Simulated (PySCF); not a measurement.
PySCF input for hydrogen bromide cation (BrH), SMILES Br (connectivity only; charge and spin as stated), charge +1, multiplicity 2, ωB97X/def2-TZVPD. Geometry: B3LYP-D3(BJ)/def2-TZVPD. The multiplicity is an assumed one; other spin states were not compared.

```python
import numpy as np
from pyscf import gto, scf, dft, lo
from pyscf.data import radii
from pyscf.prop.polarizability import uks as pol

mol = gto.M(
    atom='''
    Br    0.00000000    0.00000000   -0.04054960
    H     0.00000000    0.00000000    1.41923587
    ''',
    basis='def2-TZVPD',
    charge=1,
    spin=1,
    max_memory=1600,
    verbose=4,
)
mf = dft.UKS(mol, xc='wb97x').density_fit(auxbasis='def2-universal-jkfit')
mf.grids.level = 3
mf.conv_tol = 1e-10
mf.max_cycle = 100
mf.kernel()
fine, coarse = mf.grids, dft.Grids(mol).set(level=1).build(with_non0tab=True)
for _ in range(3):  # follow internal instabilities
    mf.grids = coarse
    mo, _, stable, _ = mf.stability(return_status=True, nroots=4)
    mf.grids = fine
    if stable:
        break
    mf.kernel(mf.make_rdm1(mo, mf.mo_occ))
mf.analyze()

# [left out here: the lines that compute and print the populations, bond orders and multipoles]
```

Output:

```
PySCF version 2.14.0

[INPUT] verbose = 4
[INPUT] num. atoms = 2
[INPUT] num. electrons = 35
[INPUT] charge = 1
[INPUT] spin (= nelec alpha-beta = 2S) = 1
[INPUT] symmetry False subgroup None
[INPUT] Mole.unit = angstrom
[INPUT] Symbol           X                Y                Z      unit          X                Y                Z       unit  Magmom
[INPUT]  1 Br     0.000000000000   0.000000000000  -0.040549600000 AA    0.000000000000   0.000000000000  -0.076627638461 Bohr   0.0
[INPUT]  2 H      0.000000000000   0.000000000000   1.419235870000 AA    0.000000000000   0.000000000000   2.681967100459 Bohr   0.0

nuclear repulsion = 12.6876193542329
number of shells = 24
number of NR pGTOs = 123
number of NR cGTOs = 66
basis = def2-TZVPD
ecp = {}


[settings echo left out]
init E= -2573.62323511166
  alpha nocc = 18  HOMO = -0.390328558614438  LUMO = 0.00930811272900378

WARN: beta  nocc = 17  HOMO -0.39032855861444 >= LUMO -0.390328558614437


WARN: HOMO -0.390328558614438 >= LUMO -0.390328558614437

cycle= 1 E= -2574.30617488094  delta_E= -0.683  |g|= 0.345  |ddm|= 0.884
  alpha nocc = 18  HOMO = -0.815338148983782  LUMO = -0.26690457728014
  beta  nocc = 17  HOMO = -0.799234220407429  LUMO = -0.532188161586104
  HOMO = -0.799234220407  LUMO = -0.532188161586  gap/eV = 7.26669
cycle= 2 E= -2574.34823093254  delta_E= -0.0421  |g|= 0.245  |ddm|= 0.412
  alpha nocc = 18  HOMO = -0.768457380563771  LUMO = -0.226895989101022
  beta  nocc = 17  HOMO = -0.752444933486906  LUMO = -0.479368884179269
  HOMO = -0.752444933487  LUMO = -0.479368884179  gap/eV = 7.43078
cycle= 3 E= -2574.35683597918  delta_E= -0.00861  |g|= 0.0229  |ddm|= 0.15
  alpha nocc = 18  HOMO = -0.752477963365456  LUMO = -0.208210975314405
  beta  nocc = 17  HOMO = -0.736434082130346  LUMO = -0.458781974591057
  HOMO = -0.73643408213  LUMO = -0.458781974591  gap/eV = 7.55530
cycle= 4 E= -2574.35716432372  delta_E= -0.000328  |g|= 0.00572  |ddm|= 0.053
  alpha nocc = 18  HOMO = -0.751932631728691  LUMO = -0.207486444663073
  beta  nocc = 17  HOMO = -0.73587355923773  LUMO = -0.457241116543793
  HOMO = -0.735873559238  LUMO = -0.457241116544  gap/eV = 7.58197
cycle= 5 E= -2574.35719340762  delta_E= -2.91e-05  |g|= 0.00145  |ddm|= 0.0122
  alpha nocc = 18  HOMO = -0.752180362803713  LUMO = -0.207511059255178
  beta  nocc = 17  HOMO = -0.736128603713995  LUMO = -0.457419788435876
  HOMO = -0.736128603714  LUMO = -0.457419788436  gap/eV = 7.58405
cycle= 6 E= -2574.35719511781  delta_E= -1.71e-06  |g|= 0.000431  |ddm|= 0.00185
  alpha nocc = 18  HOMO = -0.752083165082404  LUMO = -0.207582374154676
  beta  nocc = 17  HOMO = -0.736027653284721  LUMO = -0.457318497711505
  HOMO = -0.736027653285  LUMO = -0.457318497712  gap/eV = 7.58406
cycle= 7 E= -2574.35719533393  delta_E= -2.16e-07  |g|= 0.000141  |ddm|= 0.000625
  alpha nocc = 18  HOMO = -0.752125475304252  LUMO = -0.207601766792719
  beta  nocc = 17  HOMO = -0.736061317016542  LUMO = -0.457349005784747
  HOMO = -0.736061317017  LUMO = -0.457349005785  gap/eV = 7.58415
cycle= 8 E= -2574.35719537451  delta_E= -4.06e-08  |g|= 4.32e-05  |ddm|= 0.000321
  alpha nocc = 18  HOMO = -0.752121019434624  LUMO = -0.207605969393113
  beta  nocc = 17  HOMO = -0.736053443893043  LUMO = -0.457341703358663
  HOMO = -0.736053443893  LUMO = -0.457341703359  gap/eV = 7.58413
cycle= 9 E= -2574.35719537943  delta_E= -4.93e-09  |g|= 8.35e-06  |ddm|= 0.000123
  alpha nocc = 18  HOMO = -0.752120670759618  LUMO = -0.207605652647188
  beta  nocc = 17  HOMO = -0.736053201610209  LUMO = -0.457341980080296
  HOMO = -0.73605320161  LUMO = -0.45734198008  gap/eV = 7.58412
cycle= 10 E= -2574.35719537961  delta_E= -1.78e-10  |g|= 1.29e-06  |ddm|= 2.49e-05
  alpha nocc = 18  HOMO = -0.752120633557286  LUMO = -0.207606025821872
  beta  nocc = 17  HOMO = -0.736053342884217  LUMO = -0.457342023606929
  HOMO = -0.736053342884  LUMO = -0.457342023607  gap/eV = 7.58412
cycle= 11 E= -2574.35719537961  delta_E= 4.55e-13  |g|= 3.34e-07  |ddm|= 2.53e-06
  alpha nocc = 18  HOMO = -0.752120703415962  LUMO = -0.207606019151783
  beta  nocc = 17  HOMO = -0.73605342231715  LUMO = -0.457342092072826
  HOMO = -0.736053422317  LUMO = -0.457342092073  gap/eV = 7.58412
Extra cycle  E= -2574.35719537961  delta_E= -4.09e-12  |g|= 1.44e-07  |ddm|= 4.18e-07
converged SCF energy = -2574.35719537961  <S^2> = 0.75280936  2S+1 = 2.0028074
tot grids = 9808
uhf_internal: lowest eigs of H = [-9.54572485e-06  2.71528294e-01  4.86600608e-01  5.84767539e-01]
<class 'pyscf.df.df_jk.DFUKS'> wavefunction is stable in the internal stability analysis
**** SCF Summaries ****
Total Energy =                       -2574.357195379612676
Nuclear Repulsion Energy =              12.687619354232922
One-electron Energy =                -3593.982356962967515
Two-electron Energy =                 1006.937542229121959
Two-electron Coulomb Energy =         1098.323776248820877
DFT Exchange-Correlation Energy =      -91.386234019698918
[...]
MO #44  energy= 1.16945627809233   | 1.18493156623349   occ= 0 | 0
MO #45  energy= 1.22984929201581   | 1.25875327996294   occ= 0 | 0
MO #46  energy= 1.24620228226484   | 1.26190500804175   occ= 0 | 0
MO #47  energy= 1.24989333870359   | 1.27662984488754   occ= 0 | 0
MO #48  energy= 1.2549868285065    | 1.28011196808507   occ= 0 | 0
MO #49  energy= 1.25519391441768   | 1.28604488153498   occ= 0 | 0
MO #50  energy= 1.25576510929609   | 1.28907290230503   occ= 0 | 0
MO #51  energy= 1.25728933368261   | 1.29555197965387   occ= 0 | 0
MO #52  energy= 1.25735238265335   | 1.30228909435091   occ= 0 | 0
MO #53  energy= 1.41042391869374   | 1.42049508249423   occ= 0 | 0
MO #54  energy= 1.41359457241419   | 1.43066396069623   occ= 0 | 0
MO #55  energy= 1.44869285960136   | 1.45220630629333   occ= 0 | 0
MO #56  energy= 1.57433332713886   | 1.57966102048302   occ= 0 | 0
MO #57  energy= 1.76331112468719   | 1.77909266984794   occ= 0 | 0
MO #58  energy= 1.78213692886107   | 1.78461687584128   occ= 0 | 0
MO #59  energy= 2.27375978482216   | 2.27489393020305   occ= 0 | 0
MO #60  energy= 2.67190002545795   | 2.67681567768509   occ= 0 | 0
MO #61  energy= 3.83341474848204   | 3.84543190916704   occ= 0 | 0
MO #62  energy= 3.85421949711064   | 3.86240664427114   occ= 0 | 0
MO #63  energy= 3.85536970420025   | 3.86405234062726   occ= 0 | 0
MO #64  energy= 3.86050617765098   | 3.86706389215793   occ= 0 | 0
MO #65  energy= 4.02350713162714   | 4.02981745995133   occ= 0 | 0
MO #66  energy= 7.28233325802149   | 7.29629934406093   occ= 0 | 0

To work with the spin densities directly, `use mulliken_meta_spin()` only printing them here.

 ** Mulliken spin pop alpha/beta on meta-lowdin orthogonal AOs **
 ** Mulliken Spin Density (per AO)  **
spin_pop of  0 Br 1s       -0.00000
spin_pop of  0 Br 2s        0.00000
spin_pop of  0 Br 3s        0.00026
spin_pop of  0 Br 4s        0.00517
spin_pop of  0 Br 5s       -0.00016
spin_pop of  0 Br 6s        0.00008
spin_pop of  0 Br 7s        0.00000
spin_pop of  0 Br 2px       0.00000
spin_pop of  0 Br 2py       0.00000
spin_pop of  0 Br 2pz       0.00000
spin_pop of  0 Br 3px       0.00010
spin_pop of  0 Br 3py       0.00015
spin_pop of  0 Br 3pz       0.00000
spin_pop of  0 Br 4px       0.41020
spin_pop of  0 Br 4py       0.57599
spin_pop of  0 Br 4pz       0.01238
spin_pop of  0 Br 5px       0.00479
spin_pop of  0 Br 5py       0.00610
spin_pop of  0 Br 5pz       0.00137
spin_pop of  0 Br 6px       0.00003
spin_pop of  0 Br 6py       0.00005
spin_pop of  0 Br 6pz       0.00001
spin_pop of  0 Br 7px       0.00000
spin_pop of  0 Br 7py       0.00001
spin_pop of  0 Br 7pz       0.00004
spin_pop of  0 Br 3dxy     -0.00002
spin_pop of  0 Br 3dyz     -0.00002
spin_pop of  0 Br 3dz^2    -0.00002
spin_pop of  0 Br 3dxz     -0.00001
spin_pop of  0 Br 3dx2-y2   -0.00002
spin_pop of  0 Br 4dxy      0.00059
spin_pop of  0 Br 4dyz      0.00071
spin_pop of  0 Br 4dz^2     0.00046
spin_pop of  0 Br 4dxz      0.00054
spin_pop of  0 Br 4dx2-y2    0.00004
spin_pop of  0 Br 5dxy      0.00003
spin_pop of  0 Br 5dyz      0.00005
spin_pop of  0 Br 5dz^2    -0.00004
spin_pop of  0 Br 5dxz      0.00003
spin_pop of  0 Br 5dx2-y2    0.00000
spin_pop of  0 Br 6dxy     -0.00000
spin_pop of  0 Br 6dyz      0.00001
spin_pop of  0 Br 6dz^2     0.00000
spin_pop of  0 Br 6dxz      0.00000
spin_pop of  0 Br 6dx2-y2    0.00000
spin_pop of  0 Br 7dxy     -0.00000
spin_pop of  0 Br 7dyz      0.00000
spin_pop of  0 Br 7dz^2    -0.00000
spin_pop of  0 Br 7dxz      0.00000
spin_pop of  0 Br 7dx2-y2    0.00000
spin_pop of  0 Br 4f-3      0.00024
spin_pop of  0 Br 4f-2      0.00009
spin_pop of  0 Br 4f-1     -0.00003
spin_pop of  0 Br 4f+0     -0.00030
spin_pop of  0 Br 4f+1     -0.00005
spin_pop of  0 Br 4f+2      0.00000
spin_pop of  0 Br 4f+3      0.00023
spin_pop of  1 H 1s       -0.01987
spin_pop of  1 H 2s       -0.00008
spin_pop of  1 H 3s        0.00004
spin_pop of  1 H 2px      -0.00004
spin_pop of  1 H 2py      -0.00002
spin_pop of  1 H 2pz      -0.00003
spin_pop of  1 H 3px       0.00041
spin_pop of  1 H 3py       0.00053
spin_pop of  1 H 3pz      -0.00002
 ** Mulliken Spin Density (per atom)  **
spin density of  0 Br =      1.01908
spin density of  1 H =     -0.01908
 ** Mulliken pop alpha/beta on meta-lowdin orthogonal AOs **
 ** Mulliken pop       alpha | beta **
pop of  0 Br 1s        0.99999 | 0.99999
pop of  0 Br 2s        0.99964 | 0.99964
pop of  0 Br 3s        0.99896 | 0.99870
pop of  0 Br 4s        0.96168 | 0.95651
pop of  0 Br 5s        0.00092 | 0.00108
pop of  0 Br 6s        0.00087 | 0.00080
pop of  0 Br 7s        0.00027 | 0.00026
pop of  0 Br 2px       0.99999 | 0.99999
pop of  0 Br 2py       0.99999 | 0.99999
pop of  0 Br 2pz       0.99999 | 0.99999
pop of  0 Br 3px       0.99992 | 0.99981
pop of  0 Br 3py       0.99992 | 0.99977
pop of  0 Br 3pz       0.99986 | 0.99985
pop of  0 Br 4px       0.99054 | 0.58034
pop of  0 Br 4py       0.98988 | 0.41389
pop of  0 Br 4pz       0.66311 | 0.65073
pop of  0 Br 5px       0.00718 | 0.00239
pop of  0 Br 5py       0.00782 | 0.00172
pop of  0 Br 5pz       0.01134 | 0.00997
pop of  0 Br 6px       0.00013 | 0.00010
pop of  0 Br 6py       0.00014 | 0.00009
pop of  0 Br 6pz       0.00018 | 0.00017
pop of  0 Br 7px       0.00003 | 0.00002
pop of  0 Br 7py       0.00003 | 0.00002
pop of  0 Br 7pz       0.00010 | 0.00006
pop of  0 Br 3dxy      0.99997 | 0.99999
pop of  0 Br 3dyz      0.99996 | 0.99998
pop of  0 Br 3dz^2     0.99995 | 0.99996
pop of  0 Br 3dxz      0.99997 | 0.99998
pop of  0 Br 3dx2-y2    0.99997 | 0.99999
pop of  0 Br 4dxy      0.00067 | 0.00008
pop of  0 Br 4dyz      0.00113 | 0.00042
pop of  0 Br 4dz^2     0.00722 | 0.00676
pop of  0 Br 4dxz      0.00113 | 0.00059
pop of  0 Br 4dx2-y2    0.00005 | 0.00001
pop of  0 Br 5dxy      0.00003 | 0.00000
pop of  0 Br 5dyz      0.00010 | 0.00004
pop of  0 Br 5dz^2     0.00002 | 0.00007
pop of  0 Br 5dxz      0.00010 | 0.00006
pop of  0 Br 5dx2-y2    0.00000 | 0.00000
pop of  0 Br 6dxy      0.00000 | 0.00000
pop of  0 Br 6dyz      0.00001 | 0.00001
pop of  0 Br 6dz^2     0.00007 | 0.00007
pop of  0 Br 6dxz      0.00001 | 0.00001
pop of  0 Br 6dx2-y2    0.00000 | 0.00000
pop of  0 Br 7dxy      0.00000 | 0.00001
pop of  0 Br 7dyz      0.00000 | 0.00000
pop of  0 Br 7dz^2     0.00001 | 0.00001
pop of  0 Br 7dxz      0.00000 | 0.00000
pop of  0 Br 7dx2-y2    0.00000 | 0.00000
pop of  0 Br 4f-3      0.00024 | 0.00000
pop of  0 Br 4f-2      0.00009 | 0.00000
pop of  0 Br 4f-1      0.00004 | 0.00007
pop of  0 Br 4f+0      0.00047 | 0.00077
pop of  0 Br 4f+1      0.00006 | 0.00010
pop of  0 Br 4f+2      0.00000 | 0.00000
pop of  0 Br 4f+3      0.00023 | 0.00000
pop of  1 H 1s        0.34223 | 0.36210
pop of  1 H 2s        0.00856 | 0.00863
pop of  1 H 3s        0.00080 | 0.00076
pop of  1 H 2px       0.00008 | 0.00011
pop of  1 H 2py       0.00006 | 0.00008
pop of  1 H 2pz       0.00265 | 0.00268
pop of  1 H 3px       0.00064 | 0.00023
pop of  1 H 3py       0.00069 | 0.00016
pop of  1 H 3pz       0.00033 | 0.00035
In total            18.00000 | 17.00000
 [note: PySCF takes these on meta-Lowdin orbitals]
 ** Mulliken atomic charges   ( Nelec_alpha | Nelec_beta ) **
charge of  0Br =      0.73114  (    17.64397     16.62489 )
charge of  1H =      0.26886  (     0.35603      0.37511 )

WARN: System has nonzero charge 1; the dipole moment is origin-dependent.
Location of origin: [0. 0. 0.]

Dipole moment(X, Y, Z, Debye): -0.00000,  0.00000,  1.45538
Mulliken charges [0.5777 0.4223] spin [ 1.0259 -0.0259]
lowdin charges [ 1.0742 -0.0742] spin [0.9777 0.0223]
meta_lowdin charges [0.7311 0.2689] spin [ 1.0191 -0.0191]
bond order Br1-H2: Mayer 0.768, Wiberg (Lowdin) 1.504
dipole / D [-0.      0.      1.4554] traceless quadrupole (Buckingham) / D A [[-2.2207  1.734  -0.    ]
 [ 1.734  -1.6315  0.    ]
 [-0.      0.      3.8523]]
ESP charges [0.7325 0.2675]
Isotropic polarizability 15.529329827
Polarizability anisotropy 4.33924244008
```

Self-consistency was reached. The state is ²Π, treated without spin–orbit coupling: the determinant puts the hole in one of two degenerate π orbitals, at an arbitrary angle about the bond, and so breaks the cylindrical symmetry. The px/py populations and the xx, yy and xy quadrupole components depend on that angle. So does the printed polarizability anisotropy, which uses only the diagonal elements and leaves out the xy element (−0.608 bohr³).
